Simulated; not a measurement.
Consider the hydrogen abstraction from the Al–H bond: `C[CH2][AlH][CH3]` + `F[C](F)F`• → `C[CH2][Al][CH3]`• + trifluoromethane.

Gas-phase electronic energies from the program, PBE0-D4/def2-TZVP geometries. CBS: MP2 limit from def2 TZ/QZ plus the TZ coupled-cluster correction, frozen cores. This one scheme is used for every species. DFT in def2-TZVPP. HSE06 is defined as in plane-wave codes. No spin–orbit coupling; open shells (•) take unrestricted orbitals. One conformer a species, not always the lowest.

| level | ΔE (kcal/mol) | difference from CCSD(T)/CBS |
| --- | --- | --- |
| PBE-D4 | -25.0 | 0.1 |
| BLYP-D4 | -23.3 | 1.8 |
| B97M-V | -21.0 | 4.1 |
| PBE0-D4 | -24.9 | 0.2 |
| HSE06-D4 | -24.9 | 0.2 |
| CAM-B3LYP-D4 | -22.8 | 2.3 |
| ωB97M-V | -23.1 | 2.0 |
| B2PLYP | -23.6 | 1.5 |
| PBE0 | -24.6 | 0.5 |
| MP2/def2-SVP | -25.3 | -0.2 |
| CCSD(T)/def2-SVP | -24.0 | 1.1 |
| HF/def2-TZVPP | -19.9 | 5.2 |
| MP2/def2-TZVPP | -26.8 | -1.7 |
| CCSD/def2-TZVPP | -24.5 | 0.6 |
| CCSD(T)/def2-TZVPP | -25.0 | 0.1 |
| HF/def2-QZVPP | -19.7 | 5.4 |
| CCSD(T)/CBS | -25.1 | 0 |

Largest T1 diagnostic among the species: 0.014.

At CCSD(T), def2-SVP lies +1.1 kcal/mol from the extrapolated value and def2-TZVPP +0.1 kcal/mol. In def2-TZVPP, CCSD(T) changes the Hartree–Fock value by −5.1 kcal/mol (the triples alone add −0.5 kcal/mol) and MP2 changes it by −6.9 kcal/mol.

CCSD(T)/CBS has its own doubt, a few kJ/mol and more with outer-core shells, so smaller differences from it don't rank the levels.

Wall times of runs on species here (4 to 13 atoms): BLYP-D4/def2-TZVPP single point (4 runs), 0.6 to 1.6 s each on 2 to 4 threads; CCSD(T)/def2-SVP single point (4 runs), 0.5 to 3.3 s each on 2 to 4 threads; PBE0-D4/def2-TZVP relaxation (4 runs), 3.8 to 31 s each on 2 to 4 threads; CCSD(T)/def2-QZVPP single point, 44 s on 4 threads. They ran on various AMD EPYC, Arm Neoverse and Intel Xeon processors (where recorded). Some hosts were shared with other jobs. The program was a development build.
